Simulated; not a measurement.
MoCp2(C2H4) (C12H14Mo) was relaxed with PBE-D4 (def2-SVP) in these states: charge -1 doublet, neutral singlet, neutral triplet. The geometries follow in no particular order.

In the def2 sets Mo takes a core potential; there is no spin–orbit coupling.

A:

Cartesian coordinates in Å:
```
Mo 0.0691 0.0119 -0.1913
C 0.8019 0.1249 2.3642
C 1.7700 0.5772 1.3943
C 2.1532 -0.5495 0.5977
C 1.3250 -1.6518 0.9830
C 0.5289 -1.2335 2.1119
H 0.3187 0.7527 3.1239
H 2.2228 1.5758 1.3495
H 2.9425 -0.5665 -0.1637
H 1.3750 -2.6660 0.5669
H -0.2037 -1.8569 2.6409
C -1.8402 0.5880 -1.3785
C -1.6843 1.5985 -0.3781
C -1.9919 1.0041 0.8976
C -2.2800 -0.3637 0.6904
C -2.1508 -0.6417 -0.7175
H -1.7200 0.7264 -2.4600
H -1.4456 2.6533 -0.5616
H -1.9672 1.5205 1.8654
H -2.5178 -1.0996 1.4685
H -2.3321 -1.6062 -1.2080
C 1.1416 0.8747 -1.8407
C 0.8660 -0.5405 -2.1072
H 0.5981 1.6379 -2.4282
H 2.1840 1.1830 -1.6363
H 1.7096 -1.2559 -2.0941
H 0.1271 -0.7969 -2.8891
```

B:

```xyz
27

Mo    0.006    0.033    0.021
C     0.031    2.272   -0.210
C    -1.265    1.803   -0.654
C    -1.024    1.020   -1.825
C     0.386    0.987   -2.087
C     1.058    1.744   -1.083
H     0.198    2.972    0.613
H    -2.244    2.087   -0.252
H    -1.795    0.524   -2.425
H     0.873    0.462   -2.916
H     2.132    1.958   -1.042
C     0.949   -1.437    1.570
C    -0.444   -1.310    1.890
C    -0.724    0.054    2.193
C     0.533    0.766    2.082
C     1.572   -0.155    1.671
H     1.456   -2.367    1.290
H    -1.177   -2.124    1.895
H    -1.682    0.460    2.536
H     0.688    1.818    2.339
H     2.642    0.058    1.573
C    -1.033   -1.731   -0.925
C     0.376   -1.793   -1.249
H    -1.450   -2.464   -0.217
H    -1.757   -1.483   -1.716
H     0.694   -1.583   -2.282
H     1.000   -2.574   -0.788
```

C:

```xyz
27

Mo    0.1920    0.0954    0.0393
C    -2.1291   -0.1352   -1.4711
C    -1.0395    0.7431   -1.8545
C    -0.9219    1.7512   -0.8139
C    -1.7752    1.3380    0.2903
C    -2.5656    0.2193   -0.1885
H    -2.4644   -1.0167   -2.0377
H    -0.6019    0.8130   -2.8592
H    -0.3929    2.7109   -0.8998
H    -1.9996    1.9412    1.1798
H    -3.3110   -0.3293    0.4062
C     1.5868   -1.3049    1.1732
C     1.4845   -1.8765   -0.1420
C     0.1333   -2.3172   -0.3100
C    -0.5900   -2.0311    0.8812
C     0.2871   -1.3519    1.8106
H     2.4974   -0.8745    1.6099
H     2.2962   -1.9749   -0.8726
H    -0.2854   -2.7682   -1.2194
H    -1.6598   -2.2227    1.0315
H     0.0664   -1.1023    2.8557
C     1.9553    1.2704   -0.4466
C     1.4500    1.6604    0.8736
H     2.9156    0.7170   -0.4996
H     1.8549    1.9826   -1.2912
H     0.9655    2.6525    0.9831
H     2.0514    1.4104    1.7718
```

Judge from the bond lengths which geometry belongs to which state (an estimate).

A is the neutral triplet (Mo1–C2 2.661 Å, Mo1–C6 2.658 Å, Mo1–C15 2.537 Å); B is the neutral singlet (Mo1–C2 2.250 Å, Mo1–C6 2.292 Å, Mo1–C15 2.250 Å); C is the charge -1 doublet (Mo1–C2 2.779 Å, Mo1–C6 2.770 Å, Mo1–C15 2.417 Å).

At PBE-D4/def2-SVP the highest occupied level of the relaxed charge -1 doublet lies above zero (up to 1.52 eV). By energy differences, losing it releases 0.22 eV (each at its own geometry, to the charge 0 singlet, at PBE0-D4/def2-TZVP). At PBE0-D4/def2-TZVP a singlet lies 0.97 eV below the neutral triplet.

Timing: 3 timed runs behind this (PBE-D4/def2-SVP relaxation; inputs of 27 atoms) took 41 to 58 s of wall time each, on one NVIDIA H100 GPU, with 2 threads of AMD EPYC 7R13. Launch command: `dft run in.yaml --threads 2 --pin off --events-out ev --progress --plain --max-ram 22528MiB --backend cuda --devices 0, --max-vram 18GiB`. The hosts and some GPUs were shared with other jobs. The program was a development build.
